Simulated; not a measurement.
Species: Cm2+. Configuration: [Rn] 5f7 6f1 (not the ground configuration). Method: scalar-relativistic Kohn-Sham, SCAN, spin-polarised, spherical densities, finite nucleus; open shells are filled with parallel spins first (spin-orbit coupling, left out, can overturn this in heavy ions); meta-GGA in the generalised Kohn-Sham scheme; Fermi nuclear charge, rms radius 5.8153 fm; computed with a radial shooting solver on a logarithmic mesh with Libxc functionals.

X-ray form factor f0, the Fourier transform of the density (f0(0) = 94):

| sin(theta)/lambda (1/angstrom) | f0 (electrons) |
|---|---|
| 0.05 | 92.561 |
| 0.1 | 89.505 |
| 0.15 | 85.695 |
| 0.2 | 81.267 |
| 0.25 | 76.627 |
| 0.3 | 72.134 |
| 0.4 | 64.217 |
| 0.5 | 57.769 |
| 0.6 | 52.409 |
| 0.8 | 43.841 |
| 1 | 37.338 |
| 1.25 | 31.098 |
| 1.5 | 26.096 |
| 2 | 18.850 |

Time and hardware: the calculation behind this needed 0.36 s of wall time on one thread (processor not recorded).
